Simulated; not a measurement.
CH$_{5}$BSSn. Total charge 0; spin multiplicity 1. Sn takes the def2 core potential. The bonds changed during the relaxation, so this is another structure than the one it started from. All single points use the PBE0-D4/def2-TZVP geometry. It is one conformer, not always the lowest.

```xyz
9

S    -1.288   -0.971   -0.964
Sn    0.550    1.028   -1.361
B    -0.596   -0.185    0.595
C     0.884   -0.105    0.688
H    -0.294   -1.842   -1.214
H    -0.728    2.090   -0.751
H    -1.410    0.405    1.232
H     1.531   -0.882    0.287
H     1.352    0.462    1.489
```

Problem. What is the dipole moment at B3LYP/def2-TZVPP? (Best estimate.)

Solution. The program gave: 1.63 D, with components (1.22, -0.82, -0.71) D in this frame, pointing from negative to positive charge.

Problem. And with PBE, r2SCAN, ωB97M-V? (An estimate is asked.)

Solution. The program gave: PBE 1.63 D, r2SCAN 1.59 D, ωB97M-V 1.54 D.

Problem. Give the Mulliken charges with B3LYP, PBE, ωB97M-V in def2-TZVPP. (Best estimate.)

Solution. The program gave:
```tsv
atom	B3LYP	PBE	ωB97M-V
S1	-0.16	-0.13	-0.12
Sn2	0.37	0.30	0.29
B3	-0.10	-0.15	-0.20
C4	-0.36	-0.30	-0.40
H5	0.12	0.14	0.14
H6	-0.17	-0.14	-0.11
H7	0.04	0.03	0.10
H8	0.14	0.14	0.17
H9	0.12	0.11	0.13
```

B3LYP here is the variant with VWN-RPA as its local correlation; programs differ in this.

Wall-clock times of runs on this molecule (9 atoms): PBE0-D4/def2-TZVPP single point, 3.2 s; B97M-V/def2-TZVPP single point, 10 s; wB97M-V/def2-TZVPP single point, 12 s; PBE0-D4/def2-TZVP relaxation, 34 s; PBE0-D4/def2-TZVP vibrational analysis, 2.1 min. They ran on 4 threads of Arm Neoverse V1. The hosts were shared with other jobs. The program was a development build.
